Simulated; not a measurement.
Reactions of F3H3OSi2 (`F[Si](F)(F)O[SiH3]`).

Computed with an electronic-structure code on PBE0-D4/def2-TZVP structures; ΔE is electronic, products minus reactants. CBS: MP2 limit from def2 TZ/QZ plus the TZ coupled-cluster correction, frozen cores. This one scheme is used for every species. DFT in def2-TZVPP. Open shells (•) are unrestricted, without spin–orbit coupling. For Ge outer-core shells are correlated without core-valence functions, which leaves a few kJ/mol of doubt a bond. Scalar relativity is left out up to krypton. Each species was taken in one conformer, which may not be the lowest.

```json
{"reaction": "`F[Si](F)(F)O[SiH3]` + `N[SiH2]O[SiH3]` → `[SiH3]N[SiH2]O[SiH3]` + `O[Si](F)(F)F`", "PBE-D4 (eV)": "0.42", "CCSD/CBS(def2) (eV)": "0.54", "CCSD(T)/CBS(def2) (eV)": "0.51"}
{"reaction": "`F[Si](F)(F)O[SiH3]` + `O[SiH3]` → `F[Si](F)(O[SiH3])O[SiH3]` + H–F", "PBE-D4 (eV)": "0.19", "CCSD/CBS(def2) (eV)": "0.16", "CCSD(T)/CBS(def2) (eV)": "0.15"}
{"reaction": "`F[Si](F)(F)O[SiH3]` + `Cl[SiH2]Cl` → `F[Si](F)(F)[SiH](Cl)Cl` + `O[SiH3]`", "PBE-D4 (eV)": "1.25", "CCSD/CBS(def2) (eV)": "1.69", "CCSD(T)/CBS(def2) (eV)": "1.63"}
{"reaction": "`F[Si](F)(F)O[SiH3]` → `O[Si](F)(F)F` + `[SiH2]`", "PBE-D4 (eV)": "3.40", "CCSD/CBS(def2) (eV)": "3.52", "CCSD(T)/CBS(def2) (eV)": "3.53"}
{"reaction": "`F[Si](F)(F)O[SiH3]` + HCl → `F[Si](F)(Cl)O[SiH3]` + H–F", "PBE-D4 (eV)": "0.46", "CCSD/CBS(def2) (eV)": "0.59", "CCSD(T)/CBS(def2) (eV)": "0.56"}
{"reaction": "`F[Si](F)(F)O[SiH3]` → `[O][Si](F)(F)F`• + `[SiH3]`•", "PBE-D4 (eV)": "5.75", "CCSD/CBS(def2) (eV)": "6.07", "CCSD(T)/CBS(def2) (eV)": "6.15"}
{"reaction": "`F[Si](F)(F)O[SiH3]` + `FBF` → `FB(F)[Si](F)(F)F` + `O[SiH3]`", "PBE-D4 (eV)": "1.47", "CCSD/CBS(def2) (eV)": "1.85", "CCSD(T)/CBS(def2) (eV)": "1.80"}
{"reaction": "`F[Si](F)(F)O[SiH3]` + `[OH][GeH2][OH]` → `[OH][GeH2][O][SiH3]` + `O[Si](F)(F)F`", "PBE-D4 (eV)": "-0.01", "CCSD/CBS(def2) (eV)": "0.01", "CCSD(T)/CBS(def2) (eV)": "0.00"}
{"reaction": "`F[Si](F)(F)O[SiH3]` + `OC[SiH2]Cl` → `[SiH3]OC[SiH2]Cl` + `O[Si](F)(F)F`", "PBE-D4 (eV)": "0.18", "CCSD/CBS(def2) (eV)": "0.20", "CCSD(T)/CBS(def2) (eV)": "0.18"}
{"reaction": "`F[Si](F)(F)O[SiH3]` + `CC(C)(C)N` → `CC(C)(C)N[Si](F)(F)F` + `O[SiH3]`", "PBE-D4 (eV)": "0.48", "CCSD/CBS(def2) (eV)": "0.63", "CCSD(T)/CBS(def2) (eV)": "0.60"}
```

Largest T1 diagnostic: 0.015, for `[SiH3]`•.

Wall times of runs on species here (2 to 19 atoms): PBE-D4/def2-TZVPP single point (22 runs), 0.2 to 13 s each on 2 to 5 threads, plus one NVIDIA H100 GPU for 4 of the runs; PBE0-D4/def2-TZVPP single point (22 runs), 0.15 to 15 s each on 2 to 5 threads, plus one NVIDIA H100 GPU for 4 of the runs; PBE0-D4/def2-TZVP relaxation (22 runs), 0.65 s to 4 min each on 2 to 5 threads, plus one NVIDIA H100 GPU for 4 of the runs; PBE0-D4/def2-TZVP vibrational analysis (17 runs), 0.9 s to 5.1 min each on 2 to 4 threads, plus one NVIDIA H100 GPU for one of the runs. They ran on various AMD EPYC, Arm Neoverse and Intel Xeon processors (where recorded). Some hosts and some GPUs were shared, and the program was a development build.
